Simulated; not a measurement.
Someone proposes this structure and relaxes it. [boroxine]+ (intended: bonds 3 B–H, 6 B–O), positions of B3 and O6 exchanged.

```xyz
9

B     -0.6266     1.1813     0.2491
O     -1.3419     0.0258     0.2152
B      0.7145     1.1549     0.0252
O      0.6256    -1.1817    -0.2525
B      1.3407    -0.0242    -0.2335
O     -0.7161    -1.1581    -0.0254
H     -1.1603     2.1966     0.4779
H     -1.3296    -2.1531    -0.0281
H      2.4938    -0.0415    -0.4278
```
Charge +1, spin multiplicity 2.

The numbers are results of PBE0/def2-TZVP, unrestricted as run, not measurements.

After 31 energy evaluations the energy has fallen by 226.8 kcal/mol and it rearranges. Against the start: No longer counted as bonds: O2–O6 (1.36 → 2.59 Å). Newly counted as bonds: O2–B3 (2.35 → 1.40 Å), B3–O6 (2.72 → 1.63 Å), O6–H8 (1.17 → 0.98 Å). The end point (C1): minimum.

Final geometry:
Distances (Å): B1–O2 1.309, B1–B3 1.803, B1–H7 1.178, O2–B3 1.401, B3–B5 1.678, B3–O6 1.628, O4–B5 1.386, O4–O6 1.471, B5–H9 1.181, O6–H8 0.981; angles (°): O2–B1–B3 50.5, O2–B1–H7 149.7, B3–B1–H7 159.8, B1–O2–B3 83.3, B1–B3–O2 46.2, B1–B3–B5 139.6, B1–B3–O6 120.9, O2–B3–B5 154.9, O2–B3–O6 117.1, B5–B3–O6 81.9, B5–O4–O6 98.6, B3–B5–O4 90.2, B3–B5–H9 149.7, O4–B5–H9 120.1, B3–O6–O4 89.2, B3–O6–H8 121.2, O4–O6–H8 105.6.

Another start of this set ends 141.1 kcal/mol lower at this level (the intended structure, bonds 3 B–H, 6 B–O; C2v). At the end point <S²> = 0.76. Bonds are judged by distance (1.2 times the sum of covalent radii, 1.32 for bridging hydrogen, 1.5 where pieces are held stiffly; atoms across a flat four-ring of two O, N, S or halogen bridges, and doubly bridged s-block atoms, are not joined).

The first relaxation and Hessian took roughly 18 core-minutes.
